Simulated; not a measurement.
# Match the barriers

Saddle point of C6H9F3O2, singlet (C₆H₉F₃O₂ (CC(C)(C)OC(=O)C(F)(F)F) → C₂HF₃O₂ (O=C(O)C(F)(F)F) + C₄H₈ (C=C(C)C); bonds formed: O1–H12; bonds broken: O7–C8, C11–H12), PBE0-D4/def2-TZVP structure:

```xyz
20
angstrom
O 1.4609 -0.5416 1.4331
C 1.1619 0.6252 1.0930
C 1.4524 1.7347 2.1378
F 0.3674 1.9042 2.9111
F 2.4723 1.4230 2.9304
F 1.7207 2.9008 1.5556
O 0.6060 0.9838 0.0452
C -0.6509 -0.6597 -0.8663
C -0.0009 -0.4204 -2.1725
C -1.8687 0.1175 -0.5455
C -0.3066 -1.7908 -0.1031
H 0.5621 -1.2959 0.6210
H -0.6055 -0.9357 -2.9312
H 0.0303 0.6389 -2.4190
H 1.0032 -0.8415 -2.2033
H -1.7779 1.1586 -0.8481
H -2.6927 -0.3371 -1.1123
H -2.1216 0.0555 0.5124
H 0.2504 -2.5655 -0.6273
H -1.0628 -2.1541 0.5890
```

Computed with an electronic-structure code (basis: def2-TZVPP, with def2-QZVPP for the basis limit); correlated methods freeze the cores. B3LYP uses VWN-RPA correlation. Extrapolation: Hartree–Fock as exp(−7.88 √X), correlation as X^−2.97. Four methods, as single points on the PBE0-D4 structures, gave these electronic barriers from the start structure: 1.377, 1.530, 1.841, 2.114 eV.

Q: The methods were, in alphabetical order, B3LYP-D4, BHLYP-D4, HF, SPW92. Which gave which? (A judgement: the text doesn't fix the answer.)

A: The calculation gives: SPW92 1.377; B3LYP-D4 1.530; BHLYP-D4 1.841; HF 2.114 eV. For comparison, CCSD(T) at an estimated basis limit (MP2 extrapolated from triple and quadruple zeta, plus CCSD(T) − MP2 in triple zeta) gives 1.859 eV.

No T1 diagnostic of these runs exceeds 0.018.

For scale, one of the runs: CCSD(T)/def2-TZVPP, 467 basis functions (an equivalent command: `dft run in.yaml --threads 4 --backend cuda`). The run took 2.2 min on 4 CPU threads and a share of one NVIDIA H100 (shared host), with 2.3 GiB of host memory at its peak.
